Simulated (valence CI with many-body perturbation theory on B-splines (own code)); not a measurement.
**Bh IV: electric-dipole lines**

Calculated by valence CI with perturbative core correlation (CI+MBPT): four valence electrons over a frozen Dirac-Fock core [Rn] 5f14, radial functions for each j: 7 s, 7 p, 8 d, 6 f, 4 g, 1 h, with the one-electron correlation potential Σ1 (screened to all orders), the two-electron term Σ2, the three-electron term Σ3, Breit, model QED; selected single and double excitations, second order for the rest (own B-spline code, finite nucleus).

No measured spectrum was set against this ion. As an estimate, terms of the open shell hold to 2 to 4 % of their energy, and close levels can change places; different configurations can be misplaced against each other by 1,000 to 8,000 cm⁻¹. Among the levels kept, up to 340 cm⁻¹ of a level comes from second order outside the variational space, and about a tenth of that is noise between levels of different J, which matters for small intervals.

Lines 1 to 50 of 561 in falling wavelength, among levels below 17.672 eV, chosen from the strongest by gf and those to the six lowest levels. Wavelengths and rates use the calculated energies, so an error of 2000 cm⁻¹ moves a line at 1909 Å by 3.8 % and its rate by three times that or more. Electric multipoles are in the length gauge, E1 and E2 with the static RPA response of the core. Weak lines are less certain than strong ones. Lines between different terms over intervals too small for the method are left out, as are lines whose strength nearly cancels. Where a level lies close to another of its J and parity, the split of strength between their lines is uncertain.

Levels are named by their leading jj configuration (3d3/2^4 stands for four electrons in 3d with j = 3/2), which in mixed levels can hold well under half, so a name can repeat and another be missing. Letters in brackets count levels of one name in rising energy.

```tsv
λ vac (Å)	Upper	Lower	A (s⁻¹)	S (a.u.) with core polarisation	S without
1909	(6d3/2 6d5/2^2 7p1/2) J=5 [a]	(6d3/2 6d5/2^2 7s) J=4 [c]	3.79e+07	1.43e+00	1.88e+00
1887	(6d3/2^3 7p1/2) J=2	(6d3/2^3 7s) J=2	7.65e+07	1.27e+00	1.65e+00
1859	(6d3/2 6d5/2^2 7p1/2) J=5 [b]	(6d3/2^2 6d5/2^2) J=4 [c]	4.63e+07	1.61e+00	2.16e+00
1852	(6d3/2^3 7p1/2) J=2	(6d3/2^3 6d5/2) J=1	2.49e+07	3.90e-01	5.10e-01
1836	(6d3/2^2 6d5/2 7p1/2) J=5	(6d3/2^2 6d5/2 7s) J=4 [b]	1.06e+08	3.56e+00	4.70e+00
1823	(6d3/2 6d5/2^2 7p1/2) J=6	(6d3/2 6d5/2^2 7s) J=5 [b]	1.52e+08	5.89e+00	7.75e+00
1778	(6d3/2^3 7p1/2) J=2	(6d3/2^3 7s) J=1	1.16e+08	1.61e+00	2.11e+00
1761	(6d3/2 6d5/2^2 7p1/2) J=5 [b]	(6d3/2 6d5/2^2 7s) J=5 [b]	1.11e+08	3.30e+00	4.28e+00
1760	(6d3/2 6d5/2^2 7p1/2) J=5 [a]	(6d3/2 6d5/2^2 7s) J=4 [b]	3.58e+07	1.06e+00	1.39e+00
1759	(6d3/2 6d5/2^2 7p1/2) J=6	(6d3/2 6d5/2^3) J=6	7.12e+07	2.49e+00	3.30e+00
1739	(6d3/2^2 6d5/2 7p1/2) J=3 [a]	(6d3/2^2 6d5/2 7s) J=2 [a]	7.36e+07	1.34e+00	1.78e+00
1732	(6d3/2^2 6d5/2 7p1/2) J=4 [a]	(6d3/2^2 6d5/2^2) J=3 [a]	5.71e+07	1.32e+00	1.74e+00
1722	(6d3/2^2 6d5/2 7p1/2) J=2 [a]	(6d3/2^2 6d5/2 7s) J=2 [a]	8.05e+07	1.01e+00	1.33e+00
1707	(6d3/2^2 6d5/2 7p1/2) J=5	(6d3/2^2 6d5/2 7s) J=5	1.39e+08	3.77e+00	4.92e+00
1702	(6d3/2 6d5/2^2 7p1/2) J=5 [b]	(6d3/2 6d5/2^3) J=6	5.93e+07	1.59e+00	2.13e+00
1700	(6d3/2 6d5/2 7s 7p1/2) J=4 [c]	(6d5/2^3 7s) J=5	4.95e+07	1.08e+00	1.40e+00
1699	(6d3/2^2 7s 7p1/2) J=3	(6d3/2^2 6d5/2^2) J=2 [a]	5.73e+07	9.71e-01	1.29e+00
1694	(6d3/2^2 6d5/2 7p1/2) J=3 [a]	(6d3/2^2 6d5/2 7s) J=3 [a]	7.82e+07	1.31e+00	1.72e+00
1694	(6d3/2 6d5/2^2 7p1/2) J=4 [c]	(6d3/2 6d5/2^2 7s) J=4 [b]	4.54e+07	9.81e-01	1.30e+00
1694	(6d3/2^2 6d5/2 7p3/2) J=5 [a]	(6d5/2^3 7s) J=5	3.64e+07	9.62e-01	1.30e+00
1678	(6d3/2^2 6d5/2 7p1/2) J=2 [a]	(6d3/2^2 6d5/2 7s) J=3 [a]	1.33e+08	1.55e+00	2.03e+00
1674	(6d3/2^2 6d5/2 7p1/2) J=4 [b]	(6d3/2^2 6d5/2 7s) J=4 [b]	4.88e+07	1.02e+00	1.31e+00
1674	(6d3/2^2 6d5/2 7p3/2) J=5 [b]	(6d5/2^3 7s) J=5	5.19e+07	1.32e+00	1.78e+00
1672	(6d3/2 6d5/2 7s 7p1/2) J=4 [b]	(6d3/2 6d5/2^2 7s) J=4 [c]	4.98e+07	1.03e+00	1.40e+00
1671	(6d3/2 6d5/2 7s 7p1/2) J=5	(6d3/2 6d5/2^2 7s) J=4 [b]	7.58e+07	1.92e+00	2.59e+00
1670	(6d3/2 6d5/2^2 7p1/2) J=4 [a]	(6d3/2^2 6d5/2^2) J=4 [b]	4.88e+07	1.01e+00	1.37e+00
1667	(6d3/2^2 6d5/2 7p1/2) J=4 [a]	(6d3/2^2 6d5/2 7s) J=4 [a]	1.48e+08	3.04e+00	3.98e+00
1654	(6d3/2^2 6d5/2 7p1/2) J=3 [a]	(6d3/2^3 6d5/2) J=3	6.47e+07	1.01e+00	1.35e+00
1654	(6d3/2 6d5/2^2 7p1/2) J=5 [a]	(6d3/2 6d5/2^3) J=4 [a]	7.42e+07	1.82e+00	2.39e+00
1653	(6d3/2^3 7p1/2) J=1	(6d3/2^3 7s) J=2	2.26e+08	1.51e+00	1.96e+00
1639	(6d3/2^2 6d5/2 7p1/2) J=2 [a]	(6d3/2^3 6d5/2) J=3	2.07e+07	2.25e-01	3.07e-01
1625	(6d3/2^2 6d5/2 7p1/2) J=5	(6d3/2^2 6d5/2 7s) J=4 [a]	5.11e+07	1.19e+00	1.58e+00
1625	(6d3/2^3 7p1/2) J=1	(6d3/2^3 6d5/2) J=1	3.52e+07	2.24e-01	2.92e-01
1619	(6d3/2 6d5/2^2 7p1/2) J=3 [a]	(6d3/2 6d5/2^2 7s) J=4 [a]	1.73e+08	2.53e+00	3.36e+00
1617	(6d3/2 6d5/2^2 7p1/2) J=4 [a]	(6d3/2 6d5/2^2 7s) J=3 [a]	7.26e+07	1.36e+00	1.80e+00
1605	(6d3/2^2 7s 7p1/2) J=2 [b]	(6d3/2^2 7s^2) J=2	1.16e+08	1.19e+00	1.55e+00
1602	(6d3/2 6d5/2^2 7p1/2) J=6	(6d3/2 6d5/2^2 7s) J=6	1.16e+08	3.07e+00	4.00e+00
1601	(6d3/2 6d5/2^2 7p1/2) J=4 [a]	(6d3/2 6d5/2^2 7s) J=4 [a]	5.76e+07	1.05e+00	1.40e+00
1597	(6d3/2 6d5/2^2 7p1/2) J=5 [a]	(6d3/2 6d5/2^2 7s) J=5 [a]	1.55e+08	3.43e+00	4.51e+00
1593	(6d3/2^2 7s 7p3/2) J=4	(6d3/2 6d5/2^2 7s) J=3 [f]	5.87e+07	1.05e+00	1.34e+00
1592	(6d3/2^2 6d5/2 7p3/2) J=5 [a]	(6d3/2^2 6d5/2^2) J=4 [c]	8.30e+07	1.82e+00	2.32e+00
1579	(6d3/2^2 6d5/2 7p1/2) J=3 [a]	(6d3/2^3 6d5/2) J=2	7.61e+07	1.03e+00	1.38e+00
1567	(6d3/2 6d5/2^2 7p1/2) J=4 [b]	(6d3/2 6d5/2^2 7s) J=5 [a]	1.25e+08	2.14e+00	2.82e+00
1566	(6d3/2^2 6d5/2 7p1/2) J=4 [b]	(6d3/2^2 6d5/2 7s) J=5	1.01e+08	1.72e+00	2.20e+00
1565	(6d3/2^2 6d5/2 7p1/2) J=2 [a]	(6d3/2^3 6d5/2) J=2	8.25e+07	7.80e-01	1.04e+00
1562	(6d3/2^2 6d5/2 7p3/2) J=5 [c]	(6d5/2^3 7s) J=5	5.84e+07	1.21e+00	1.59e+00
1559	(6d3/2^2 6d5/2 7p1/2) J=3 [b]	(6d3/2^2 6d5/2 7s) J=4 [a]	2.21e+08	2.89e+00	3.78e+00
1556	(6d3/2^2 7s 7p1/2) J=3	(6d3/2^3 6d5/2) J=3	3.65e+07	4.75e-01	6.20e-01
1554	(6d3/2 6d5/2^2 7p1/2) J=5 [b]	(6d3/2 6d5/2^2 7s) J=6	1.41e+08	2.88e+00	3.83e+00
1546	(6d3/2^2 6d5/2 7p1/2) J=2 [b]	(6d3/2^2 6d5/2 7s) J=3 [a]	1.54e+08	1.41e+00	1.84e+00
```

Time and hardware: the calculation behind this took 5.8 min on one thread of Intel Xeon Platinum 8488C (Sapphire Rapids). The host was shared with other jobs, which can slow a run.
